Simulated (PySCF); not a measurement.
Isomers of [C6H6NSi]- (charge -1), one GFN2-xTB conformer each. Single-point energies are computed at PBE0/pcSseg-1 (PySCF, gas phase, no added dispersion term), electronic only.

| SMILES | GFN2-xTB relative energy (kcal/mol) |
| --- | --- |
| C#C[C@H](C=C)[SiH-]C#N | 84.8 |
| C#Cc1c[n-]c([SiH3])c1 | 7.8 |
| C=C[Si-](C#N)C#CC | 87.7 |
| [SiH3]C#Cc1cc[n-]c1 | 0.0 |
| [SiH3]C#Cc1ccc[n-]1 | 1.9 |

Conformers: `[CH:1]#[C:2][C@H:3]([CH:4]=[CH2:5])[SiH-:6][C:7]#[N:8]` (charge -1) with C2–C3–C4–C5 144°, C2–C3–Si6–C7 -174°, C3–Si6–C7–N8 129°; `[CH2:1]=[CH:2][Si-:3]([C:4]#[N:5])[C:6]#[C:7][CH3:8]` (charge -1) with C1–C2–Si3–C4 151°, C2–Si3–C4–N5 121°.

Q: What does PBE0/pcSseg-1 give for the same structures?

A: 
```
                SMILES  PBE0/pcSseg-1 E (Eh)  PBE0/pcSseg-1 (kcal/mol)  GFN2-xTB (kcal/mol)  point group
   [SiH3]C#Cc1cc[n-]c1            -575.95943                       0.0                  0.0            –
   [SiH3]C#Cc1ccc[n-]1            -575.95647                       1.9                  1.9      near Cs
 C#Cc1c[n-]c([SiH3])c1            -575.94581                       8.5                  7.8           Cs
     C=C[Si-](C#N)C#CC            -575.93078                      18.0                 87.7           C1
C#C[C@H](C=C)[SiH-]C#N            -575.90605                      33.5                 84.8           C1
```

Both levels put the same isomer lowest; measured from each level's own lowest isomer, the values differ by up to 69.7 kcal/mol (C=C[Si-](C#N)C#CC: 87.7 against 18.0). Neighbours under 5.0 kcal/mol apart ([SiH3]C#Cc1cc[n-]c1 and [SiH3]C#Cc1ccc[n-]1) can change places with a better method, another conformer or zero-point energy.

Q: As an exercise, what shares would exp(−E/RT) give at 298.15 K from these electronic energies alone (no entropy, no degeneracies)?

A: RT = 0.592 kcal/mol: [SiH3]C#Cc1cc[n-]c1 95.8 %, [SiH3]C#Cc1ccc[n-]1 4.2 %, C#Cc1c[n-]c([SiH3])c1 under 0.1 %, C=C[Si-](C#N)C#CC under 0.1 %, C#C[C@H](C=C)[SiH-]C#N under 0.1 %.

Time and hardware: 5 timed runs behind this (PBE0/pcSseg-1 NMR shielding; inputs of 14 atoms) needed 21 to 24 s of wall time each (median 23 s), on one thread of Arm Neoverse V1. The hosts were shared with other jobs.
